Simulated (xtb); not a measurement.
The 2-hydroxyethyl carbanion HOCH₂CH₂⁻ (C₂H₅O, charge -1, singlet; not its isomer ethoxide), at a fixed geometry that isn't relaxed for the anion.

Here is a job for xtb.
```
$ xtb mol.xyz --gfn 2 --chrg -1 --json

# file mol.xyz
8

C      1.12145800    -0.48206800     0.00000000
C     -0.04672300     0.47777600     0.00000000
O     -1.23680600    -0.30935500     0.00000000
H     -1.99334600     0.29984000     0.00000000
H     -0.00416600     1.12582200     0.88693300
H     -0.00416600     1.12582200    -0.88693300
H      1.08187600    -1.11892000     0.88588100
H      1.08187600    -1.11892000    -0.88588100
```

Problem. What does this run give for the partial charges in atom order, HOMO-LUMO gap?

Solution. 
| Property | Result |
|---|---|
| partial charges in atom order | C1 -0.36, C2 0.12, O3 -0.49, H4 0.20, H5 -0.09, H6 -0.09, H7 -0.15, H8 -0.15 |
| HOMO-LUMO gap | 7.72 eV |
